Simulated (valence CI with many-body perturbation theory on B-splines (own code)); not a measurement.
**Which ion has this spectrum?**

A relativistic CI+MBPT calculation for an atom or ion with 5 electrons gives these levels (× 10³ cm⁻¹):

```tsv
J	Parity	E	g
1/2	odd	0.00	0.55
1/2	even	4059.6	1.91
3/2	odd	64715	1.26
3/2	even	67495	1.57
5/2	even	67810	1.24
3/2	even	68892	0.93
1/2	even	68926	1.27
3/2	odd	72991	1.26
5/2	even	132412	1.38
1/2	even	133903	1.88
3/2	even	133916	1.13
3/2	odd	136975	1.40
5/2	odd	137094	1.12
1/2	odd	137940	0.55
```

The energies are calculated, and their last digits are not significant.

(1) Which is it?
A. Db100+
B. No97+
C. Hs103+
D. Lr98+

Answers

(1) A. Db100+, ground level (2s^2 2p1/2) J=1/2.

Time and hardware: the run behind this took 1.7 min of wall time on one thread of Arm Neoverse V1. The host was shared, so the time is rough.
